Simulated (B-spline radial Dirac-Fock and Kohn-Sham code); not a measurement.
**Elastic scattering of 446 eV electrons by neutral seaborgium**

Model: relativistic (Dirac) partial waves in the static field of the Dirac-Fock atom with Furness-McCarthy exchange, without polarisation or absorption potentials. Program: an atomic code on a B-spline grid.

Input of the calculation (task.json; shells as n, l, electrons):

```json
{"items": [{
  "Z": 106,
  "q": 0,
  "cfg": [[1, 0, 2], [2, 0, 2], [2, 1, 6], [3, 0, 2], [3, 1, 6], [3, 2, 10], [4, 0, 2], [4, 1, 6], [4, 2, 10], [4, 3, 14], [5, 0, 2], [5, 1, 6], [5, 2, 10], [5, 3, 14], [6, 0, 2], [6, 1, 6], [6, 2, 4], [7, 0, 2]],
  "A": 269,
  "rrms": 5.9666,
  "do": "elastic",
  "energies": [[446.0, 0]],
  "theta": [0, 0.5, 1, 2, 4, 8, 12, 16, 24, 32, 45, 60, 75, 90, 105, 120, 135, 150, 165, 180]
}]}
```

Run with: `python xray2_run.py task.json out`

```
θ (°)  dσ/dΩ (a₀²/sr)  Sherman function
    0             140             0.000
  0.5             139             0.000
    1             137            -0.001
    2             130            -0.001
    4             103            -0.002
    8            45.1            -0.008
   12            14.1            -0.020
   16            4.56            -0.028
   24            3.05             0.060
   32            2.47             0.111
   45           0.103             0.314
   60           0.927            -0.101
   75           0.571             0.027
   90          0.0485            -0.489
  105           0.339            -0.242
  120          0.0540            -0.473
  135           0.244             0.122
  150          0.0289             0.364
  165           0.553            -0.038
  180            1.50             0.000
```

**Question.** What integrated cross sections go with this distribution?

**Answer.** The total elastic cross section is 14.5 a₀², the first transport cross section 3.76 a₀² and the second, weighted with (3/2) sin²θ, 5.21 a₀². The mean deflection is ⟨1 − cos θ⟩ = 0.260, and 9.1 % of the collisions scatter beyond 90°.

On this grid of angles the cross section has minima near 45°, 90°, 120°, 150°, from interference among the few low partial waves with large phase shifts.
